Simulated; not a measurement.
Results of a calculation; reference values are marked as such.
Ir4+, 73 electrons, occupied as [Xe] 4f14 5d5. Level of theory: scalar-relativistic Kohn-Sham, B86b exchange with PBE correlation, spin-polarised, spherical densities, finite nucleus; open shells are filled with parallel spins first (spin-orbit coupling, left out, can overturn this in heavy ions); Fermi nuclear charge, rms radius 5.4032 fm (a radial shooting solver on a logarithmic mesh with Libxc functionals).

Local quantities along the radius. ELF = 1/(1 + alpha^2) is the electron localisation function; alpha = (tau - tau_W)/tau_unif compares the Pauli kinetic energy density with that of the uniform gas (summed over spins). tau is taken from the large components.

```
   r/bohr * ELF (the largest magnitude, 0.999, reaches the edge; | marks zero)
 0.001576 |                                                      *
 0.002119 |                                                      *
 0.002849 |                                                      *
 0.003831 |                                                      *
 0.005151 |                                                      *
 0.006925 |                                                     *
 0.009236 |                                                    *
  0.01242 |                                                *
   0.0167 |                                  *
  0.02245 |                   *
  0.03018 |                    *
  0.04057 |                                  *
  0.05412 |                                        *
  0.07276 |                             *
  0.09782 |                  *
   0.1315 |                                *
   0.1768 |                                      *
   0.2377 |                  *
   0.3171 |                       *
   0.4263 |                                      *
   0.5731 |                             *
   0.7706 |                 *
    1.036 |                                *
    1.382 |                                   *
    1.858 |                      *
    2.498 |      *
    3.358 |*
    4.515 *
```

On this mesh the ELF has minima near r = 0.026, 0.098, 0.27, 0.77 bohr, which separate the shells, and maxima near 0.054 (0.74), 0.18 (0.70), 0.43 (0.72), 1.2 (0.67).

Run time: the run behind this took 0.27 s (wall time) on one thread (processor not recorded).
